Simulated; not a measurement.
The numbers below are computed, except where a source is named.
Hf3+, 69 electrons, occupied as [Kr] 4d10 4f14 5s2 5p5 5d1 6p1 (not the ground configuration).

Code: a radial shooting solver on a logarithmic mesh with Libxc functionals. Model: Dirac Kohn-Sham, PBEsol, spin-unpolarised, spherical densities, point nucleus; open shells fill j = l - 1/2 first.

Energy parts (eV):
| part | energy |
|---|---|
| total | -410619.03 |
| kinetic | 459393.33 |
| electron-nucleus | -1020522.00 |
| Hartree | 158781.51 |
| exchange-correlation | -8271.88 |

Orbitals (lengths in bohr, moments of r in powers of bohr; r(90%) holds 90 % of the orbital's charge):
1s1/2: occ. 2; eigenvalue (eV) -65211.90; <r^4> 6.626e-07; r(90%) 0.0345; small-component weight 7.33e-02
2s1/2: occ. 2; eigenvalue (eV) -11174.38; <r^4> 0.0001002; r(90%) 0.125; small-component weight 1.65e-02
2p1/2: occ. 2; eigenvalue (eV) -10674.17; <r^4> 0.00006071; r(90%) 0.110; small-component weight 1.66e-02
2p3/2: occ. 4; eigenvalue (eV) -9482.869; <r^4> 0.00008646; r(90%) 0.120; small-component weight 1.51e-02
3s1/2: occ. 2; eigenvalue (eV) -2572.274; <r^4> 0.003736; r(90%) 0.306; small-component weight 5.41e-03
3p1/2: occ. 2; eigenvalue (eV) -2350.575; <r^4> 0.003315; r(90%) 0.298; small-component weight 5.35e-03
3p3/2: occ. 4; eigenvalue (eV) -2095.294; <r^4> 0.004309; r(90%) 0.318; small-component weight 4.91e-03
3d3/2: occ. 4; eigenvalue (eV) -1720.050; <r^4> 0.002956; r(90%) 0.290; small-component weight 4.80e-03
3d5/2: occ. 6; eigenvalue (eV) -1664.355; <r^4> 0.003203; r(90%) 0.296; small-component weight 4.68e-03
4s1/2: occ. 2; eigenvalue (eV) -545.5053; <r^4> 0.08949; r(90%) 0.673; small-component weight 1.76e-03
4p1/2: occ. 2; eigenvalue (eV) -454.7310; <r^4> 0.09881; r(90%) 0.691; small-component weight 1.68e-03
4p3/2: occ. 4; eigenvalue (eV) -396.2655; <r^4> 0.1291; r(90%) 0.739; small-component weight 1.51e-03
4d3/2: occ. 4; eigenvalue (eV) -247.1037; <r^4> 0.1715; r(90%) 0.795; small-component weight 1.32e-03
4d5/2: occ. 6; eigenvalue (eV) -236.4002; <r^4> 0.1869; r(90%) 0.812; small-component weight 1.27e-03
5s1/2: occ. 2; eigenvalue (eV) -100.7629; <r^4> 2.922; r(90%) 1.61; small-component weight 3.82e-04
5p1/2: occ. 2; eigenvalue (eV) -74.4977; <r^4> 4.493; r(90%) 1.80; small-component weight 3.14e-04
5p3/2: occ. 3; eigenvalue (eV) -66.1892; <r^4> 6.038; r(90%) 1.93; small-component weight 2.73e-04
4f5/2: occ. 6; eigenvalue (eV) -52.2418; <r^4> 0.7736; r(90%) 1.11; small-component weight 8.51e-04
4f7/2: occ. 8; eigenvalue (eV) -50.4811; <r^4> 0.8367; r(90%) 1.14; small-component weight 8.31e-04
5d3/2: occ. 1; eigenvalue (eV) -31.9936; <r^4> 23.50; r(90%) 2.73; small-component weight 1.46e-04
5d5/2: occ. 0; eigenvalue (eV) -31.1789; <r^4> 25.66; r(90%) 2.80; small-component weight 1.40e-04
6p1/2: occ. 1; eigenvalue (eV) -22.3964; <r^4> 160.1; r(90%) 4.39; small-component weight 6.10e-05
6p3/2: occ. 0; eigenvalue (eV) -21.0415; <r^4> 197.9; r(90%) 4.63; small-component weight 5.61e-05

The highest occupied level is 6p1/2 at -22.396 eV. The configuration is held as typed, so some empty levels lie below it. Summed over all electrons, <r^2> = 41.01 bohr^2, which gives a Langevin (diamagnetic) susceptibility term of -32.5 x 10^-6 cm^3/mol.

Cost: the run behind this needed 0.28 s (wall time) on one thread of Arm Neoverse N1. The host was shared with other jobs, which can slow a run.
